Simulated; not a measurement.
System: 2-bromoselenophene, C$_{4}$H$_{3}$BrSe, net charge 0, singlet state. SMILES: Brc1ccc[se]1

Atoms: Br1, C2, C3, C4, C5, Se6, H7, H8, H9. Bonds: Br1-C2, C2-C3, C2-Se6, C3-C4, C3-H7, C4-C5, C4-H8, C5-Se6, C5-H9.

Optimised bond lengths (Å) and angles (degrees) at several levels: HF/def2-TZVP with the program; PBE0/def2-TZVP with the program; wB97X-V/def2-TZVP with the program.

```json
[
 {"coordinate": "Br1-C2", "HF/def2-TZVP": "[?]", "PBE0/def2-TZVP": "1.865", "wB97X-V/def2-TZVP": "1.869"},
 {"coordinate": "C2-C3", "HF/def2-TZVP": "[?]", "PBE0/def2-TZVP": "1.357", "wB97X-V/def2-TZVP": "1.354"},
 {"coordinate": "C2-Se6", "HF/def2-TZVP": "[?]", "PBE0/def2-TZVP": "1.859", "wB97X-V/def2-TZVP": "1.857"},
 {"coordinate": "C3-C4", "HF/def2-TZVP": "[?]", "PBE0/def2-TZVP": "1.423", "wB97X-V/def2-TZVP": "1.434"},
 {"coordinate": "C3-H7", "HF/def2-TZVP": "[?]", "PBE0/def2-TZVP": "1.082", "wB97X-V/def2-TZVP": "1.084"},
 {"coordinate": "C4-H8", "HF/def2-TZVP": "[?]", "PBE0/def2-TZVP": "1.083", "wB97X-V/def2-TZVP": "1.084"},
 {"coordinate": "C5-Se6", "HF/def2-TZVP": "[?]", "PBE0/def2-TZVP": "1.854", "wB97X-V/def2-TZVP": "1.854"},
 {"coordinate": "C5-H9", "HF/def2-TZVP": "[?]", "PBE0/def2-TZVP": "1.079", "wB97X-V/def2-TZVP": "1.081"},
 {"coordinate": "Br1-C2-C3", "HF/def2-TZVP": "[?]", "PBE0/def2-TZVP": "126.3", "wB97X-V/def2-TZVP": "126.0"},
 {"coordinate": "Br1-C2-Se6", "HF/def2-TZVP": "[?]", "PBE0/def2-TZVP": "121.6", "wB97X-V/def2-TZVP": "121.5"},
 {"coordinate": "C3-C2-Se6", "HF/def2-TZVP": "[?]", "PBE0/def2-TZVP": "112.1", "wB97X-V/def2-TZVP": "112.5"},
 {"coordinate": "C2-C3-C4", "HF/def2-TZVP": "[?]", "PBE0/def2-TZVP": "114.0", "wB97X-V/def2-TZVP": "113.8"},
 {"coordinate": "C2-C3-H7", "HF/def2-TZVP": "[?]", "PBE0/def2-TZVP": "122.5", "wB97X-V/def2-TZVP": "122.7"}
]
```

Question: Fill in the missing entries.

Answer: 
- Br1-C2, HF/def2-TZVP: 1.873
- C2-C3, HF/def2-TZVP: 1.335
- C2-Se6, HF/def2-TZVP: 1.864
- C3-C4, HF/def2-TZVP: 1.441
- C3-H7, HF/def2-TZVP: 1.072
- C4-H8, HF/def2-TZVP: 1.073
- C5-Se6, HF/def2-TZVP: 1.863
- C5-H9, HF/def2-TZVP: 1.070
- Br1-C2-C3, HF/def2-TZVP: 125.7
- Br1-C2-Se6, HF/def2-TZVP: 121.9
- C3-C2-Se6, HF/def2-TZVP: 112.4
- C2-C3-C4, HF/def2-TZVP: 114.1
- C2-C3-H7, HF/def2-TZVP: 123.0
